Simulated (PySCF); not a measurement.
Predicted microwave data (wB97X-D/def2-SVPD in PySCF (dipole) on a GFN2-xTB geometry, gas phase) for one isomer of C2H9NSi2:

| Property | Result |
| --- | --- |
| Rotational constants | A = 9042, B = 1118, C = 1021 MHz |
| Dipole components | \|μa\| = 0.78 D, \|μb\| = 0.61 D, \|μc\| = 0.67 D |
| Inertial defect | -13.01 u·Å² |
| κ | -0.98 |

Question: Which structure is it? (One computed conformer of each.)
A. `C=CN([SiH3])[SiH3]`
B. `[NH2:1][SiH2:2]/[CH:3]=[CH:4]/[SiH3:5]` with H–N1–Si2–C3 172° and -51°, N1–Si2–C3–C4 -10°
C. `[CH2:1]=[CH:2][SiH2:3][NH:4][SiH3:5]` with C1–C2–Si3–N4 -17°, C2–Si3–N4–Si5 169°

Answer: B. It is N[SiH2]/C=C/[SiH3], a near-prolate asymmetric top. The candidates at the same level (rigid rotor, commonest isotopes):

```
            SMILES  A (MHz)  B (MHz)  C (MHz)  μa (D)  μb (D)  μc (D)  Δ (u·Å²)  point group                        rotor
N[SiH2]/C=C/[SiH3]     9042     1118     1021    0.78    0.61    0.67    -13.01            –  near-prolate asymmetric top
  C=C[SiH2]N[SiH3]     7481     1398     1218    0.68    0.75    0.42    -14.10           C1  near-prolate asymmetric top
C=CN([SiH3])[SiH3]     3776     2529     1570    0.60    0.23    0.00    -11.69      near Cs               asymmetric top
```

`C=CN([SiH3])[SiH3]` has B 126 % too high; `C=C[SiH2]N[SiH3]` has B 25 % too high. No structure here is proved a minimum.

Time and hardware: 3 timed runs behind this (TDDFT wB97X-D/def2-SVPD; inputs of 14 atoms) took 22 to 46 s of wall time each, on one thread of Arm Neoverse V2 (where recorded). Some hosts were shared, so the times are rough.
